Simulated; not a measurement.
```yaml
crystal:
  periodic: [false, false, false]
  atoms:
    - {symbol: Sn, position_ang: [2.216884, 0.000873, 1.189684]}
    - {symbol: O, position_ang: [0.963874, 1.670168, 0.909278]}
    - {symbol: Sn, position_ang: [-1.110761, 1.919517, 1.190272]}
    - {symbol: O, position_ang: [-1.926943, -0.001550, 0.907853]}
    - {symbol: Sn, position_ang: [-1.109579, -1.924674, 1.186377]}
    - {symbol: O, position_ang: [0.963042, -1.669883, 0.907061]}
    - {symbol: O, position_ang: [1.927353, 0.001531, -0.907674]}
    - {symbol: Sn, position_ang: [1.109740, 1.924498, -1.186455]}
    - {symbol: O, position_ang: [-0.962931, 1.670002, -0.906970]}
    - {symbol: Sn, position_ang: [-2.216693, -0.000754, -1.189568]}
    - {symbol: O, position_ang: [-0.963669, -1.670105, -0.909395]}
    - {symbol: Sn, position_ang: [1.111033, -1.919371, -1.190224]}
    - {symbol: C, position_ang: [2.432488, -0.008229, 3.309324]}
    - {symbol: O, position_ang: [3.880981, 1.397437, 0.862383]}
    - {symbol: O, position_ang: [3.150235, 2.668332, -0.863779]}
    - {symbol: C, position_ang: [3.990225, 2.303958, -0.002022]}
    - {symbol: O, position_ang: [3.882623, -1.392616, 0.868461]}
    - {symbol: O, position_ang: [3.153387, -2.659038, -0.861647]}
    - {symbol: C, position_ang: [3.990792, -2.299965, 0.004955]}
    - {symbol: C, position_ang: [-1.209440, 2.128928, 3.308551]}
    - {symbol: O, position_ang: [-0.738300, 4.059722, 0.871910]}
    - {symbol: O, position_ang: [0.730583, 4.063291, -0.851731]}
    - {symbol: C, position_ang: [-0.001037, 4.607906, 0.013559]}
    - {symbol: O, position_ang: [-3.153111, 2.659158, 0.862004]}
    - {symbol: O, position_ang: [-3.882482, 1.392642, -0.867970]}
    - {symbol: C, position_ang: [-3.990668, 2.299933, -0.004418]}
    - {symbol: C, position_ang: [-1.240985, -2.130659, 3.303007]}
    - {symbol: O, position_ang: [-3.149996, -2.668701, 0.863400]}
    - {symbol: O, position_ang: [-3.880827, -1.397310, -0.862337]}
    - {symbol: C, position_ang: [-3.990185, -2.303808, 0.002080]}
    - {symbol: O, position_ang: [-0.729759, -4.063432, 0.851487]}
    - {symbol: O, position_ang: [0.739187, -4.059591, -0.872155]}
    - {symbol: C, position_ang: [0.002269, -4.608016, -0.013498]}
    - {symbol: C, position_ang: [1.240149, 2.128564, -3.303347]}
    - {symbol: C, position_ang: [-2.433561, 0.009269, -3.309091]}
    - {symbol: C, position_ang: [1.210151, -2.127689, -3.308605]}
    - {symbol: H, position_ang: [1.496233, 0.337996, 3.770163]}
    - {symbol: H, position_ang: [2.665862, -1.030598, 3.636273]}
    - {symbol: H, position_ang: [3.252486, 0.673614, 3.573548]}
    - {symbol: H, position_ang: [4.955936, 2.856561, -0.003927]}
    - {symbol: H, position_ang: [4.952536, -2.859518, 0.008918]}
    - {symbol: H, position_ang: [-2.071993, 2.767012, 3.544797]}
    - {symbol: H, position_ang: [-1.340713, 1.138744, 3.767961]}
    - {symbol: H, position_ang: [-0.280345, 2.598073, 3.659597]}
    - {symbol: H, position_ang: [0.002369, 5.720290, 0.018703]}
    - {symbol: H, position_ang: [-4.952541, 2.859250, -0.008124]}
    - {symbol: H, position_ang: [-2.140370, -1.607966, 3.655057]}
    - {symbol: H, position_ang: [-1.309836, -3.202863, 3.531264]}
    - {symbol: H, position_ang: [-0.339701, -1.707822, 3.768427]}
    - {symbol: H, position_ang: [-4.955802, -2.856546, 0.003710]}
    - {symbol: H, position_ang: [-0.001346, -5.720672, -0.019143]}
    - {symbol: H, position_ang: [2.145471, 1.615243, -3.653842]}
    - {symbol: H, position_ang: [0.344054, 1.694622, -3.768483]}
    - {symbol: H, position_ang: [1.297015, 3.200935, -3.533815]}
    - {symbol: H, position_ang: [-1.503660, -0.352910, -3.770273]}
    - {symbol: H, position_ang: [-3.264777, -0.659390, -3.571563]}
    - {symbol: H, position_ang: [-2.650557, 1.034786, -3.637140]}
    - {symbol: H, position_ang: [2.079359, -2.756168, -3.545790]}
    - {symbol: H, position_ang: [0.286036, -2.606863, -3.659040]}
    - {symbol: H, position_ang: [1.330219, -1.136179, -3.767996]}
basis:
  gaussian: {orbitals: STO-3G}
hamiltonian: {xc: {name: B2PLYP}, dispersion: d4}
scf: {omitted_lower_state_checks: [starts]}
output: {forces: true}
```

```sh
$ dft run in.yaml --threads 4 --pin off --events-out ev --progress --plain --max-ram 66560MiB --backend cuda --devices 0, --max-vram 37GiB
```

(1) Predict how the program answers.

## Answers

(1) The input was rejected before any iteration. The program holds no damping parameters for this pairing of functional and dispersion term, so they'd have to be typed.
```
Error: invalid value for `hamiltonian.dispersion`: no damping is tabulated for this functional; type it, or the functional that lends it
```

Time and hardware: the run behind this (60 atoms in its input) lasted 0.05 s of wall time on one NVIDIA H100 GPU, with 4 threads of AMD EPYC 7R13. The host and GPU were shared, so the time is rough. The program was a development build.
